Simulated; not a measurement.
The actinium ion Ac+, configuration [Rn] 7s2 (the NIST ground configuration). Method: scalar-relativistic Kohn-Sham, exchange-only LDA, spin-polarised, spherical densities, finite nucleus; Fermi nuclear charge, rms radius 5.6697 fm; computed with a radial shooting solver on a logarithmic mesh with Libxc functionals.

Radial electron density D(r) = 4 pi r^2 rho(r):

r (bohr)  D(r) (e/bohr)
0.001462          30.41
0.002013          44.81
0.002772          63.57
0.003787          85.05
0.005215          107.1
0.007181          123.1
0.00989           126.8
0.01351           118.8
0.01861           112.2
0.02562           127.4
0.03529           161.2
0.04821           171.4
0.06639           144.3
0.09142           143.2
0.1259            165.1
0.172             124.5
0.2369            100.8
0.3262            115.3
0.4492            68.23
0.6137            38.03
0.8451            28.94
1.164             14.51
1.603             8.066
2.19              4.092
3.015             1.522
4.153            0.6964
5.719            0.2059
7.813           0.02171
10.76         0.0005180

D(r) has 4 maxima, at r = 0.00913, 0.0445, 0.124, 0.308 bohr, and minima at 0.0182, 0.0785, 0.220 bohr, inside which lie 1.84, 10.89, 30.13 electrons.

The calculation behind this took 18 s of wall time on one thread (processor not recorded).
